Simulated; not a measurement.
`CCCCCCC=O`. The species carries charge 0 and has multiplicity 1. The structure was optimised at the PBE0-D4/def2-TZVP level. It is one conformer, not always the lowest.

```xyz
22

C    -3.162    0.079   -0.637
C    -1.761   -0.153   -1.176
C    -0.675    0.363   -0.245
C     0.727    0.120   -0.779
C     1.840    0.718    0.073
C     1.897    0.165    1.499
C     2.148   -1.311    1.500
O     1.442   -2.133    2.015
H    -3.354    1.144   -0.483
H    -3.301   -0.423    0.324
H    -3.923   -0.300   -1.323
H    -1.656    0.330   -2.155
H    -1.605   -1.224   -1.347
H    -0.792   -0.118    0.733
H    -0.821    1.438   -0.077
H     0.802    0.537   -1.790
H     0.885   -0.960   -0.889
H     2.804    0.541   -0.416
H     1.720    1.804    0.127
H     0.983    0.369    2.058
H     2.733    0.638    2.030
H     3.070   -1.625    0.957
```

Problem. What is the dipole moment at B3LYP/def2-TZVPP? (Estimate.)

Solution. The calculation gave: 2.81 D, with components (1.05, 2.29, -1.27) D in this frame, pointing from negative to positive charge.

Problem. And with PBE, r2SCAN, ωB97M-V? (Estimate.)

Solution. The program gave: PBE 2.68 D, r2SCAN 2.78 D, ωB97M-V 2.80 D.

Problem. Give the Mulliken charges with B3LYP, PBE, ωB97M-V in def2-TZVPP. (Estimate.)

Solution. Computed: 
```json
{"atom": "C1", "B3LYP": "-0.26", "PBE": "-0.26", "ωB97M-V": "-0.32"}
{"atom": "C2", "B3LYP": "-0.09", "PBE": "-0.09", "ωB97M-V": "-0.16"}
{"atom": "C3", "B3LYP": "-0.09", "PBE": "-0.09", "ωB97M-V": "-0.14"}
{"atom": "C4", "B3LYP": "-0.09", "PBE": "-0.08", "ωB97M-V": "-0.19"}
{"atom": "C5", "B3LYP": "-0.15", "PBE": "-0.14", "ωB97M-V": "-0.23"}
{"atom": "C6", "B3LYP": "-0.05", "PBE": "-0.02", "ωB97M-V": "-0.14"}
{"atom": "C7", "B3LYP": "0.08", "PBE": "0.04", "ωB97M-V": "0.08"}
{"atom": "O8", "B3LYP": "-0.26", "PBE": "-0.22", "ωB97M-V": "-0.27"}
{"atom": "H9", "B3LYP": "0.07", "PBE": "0.07", "ωB97M-V": "0.09"}
{"atom": "H10", "B3LYP": "0.08", "PBE": "0.08", "ωB97M-V": "0.10"}
{"atom": "H11", "B3LYP": "0.08", "PBE": "0.08", "ωB97M-V": "0.11"}
{"atom": "H12", "B3LYP": "0.05", "PBE": "0.05", "ωB97M-V": "0.08"}
{"atom": "H13", "B3LYP": "0.06", "PBE": "0.06", "ωB97M-V": "0.09"}
{"atom": "H14", "B3LYP": "0.06", "PBE": "0.06", "ωB97M-V": "0.10"}
{"atom": "H15", "B3LYP": "0.05", "PBE": "0.05", "ωB97M-V": "0.09"}
{"atom": "H16", "B3LYP": "0.06", "PBE": "0.05", "ωB97M-V": "0.10"}
{"atom": "H17", "B3LYP": "0.06", "PBE": "0.05", "ωB97M-V": "0.10"}
{"atom": "H18", "B3LYP": "0.07", "PBE": "0.07", "ωB97M-V": "0.11"}
{"atom": "H19", "B3LYP": "0.07", "PBE": "0.06", "ωB97M-V": "0.11"}
{"atom": "H20", "B3LYP": "0.07", "PBE": "0.06", "ωB97M-V": "0.10"}
{"atom": "H21", "B3LYP": "0.08", "PBE": "0.08", "ωB97M-V": "0.11"}
{"atom": "H22", "B3LYP": "0.05", "PBE": "0.03", "ωB97M-V": "0.08"}
```

B3LYP here is the variant with VWN-RPA as its local correlation; programs differ in this.

Wall times of runs on this molecule (22 atoms): PBE0-D4/def2-TZVPP single point, 4.2 s; wB97M-V/def2-TZVPP single point, 5.5 s; B97M-V/def2-TZVPP single point, 6.5 s; PBE0-D4/def2-TZVP relaxation, 34 s. They ran on one NVIDIA H100 GPU, with 2 threads of AMD EPYC 7R13. The hosts and some GPUs were shared, and the program was a development build.
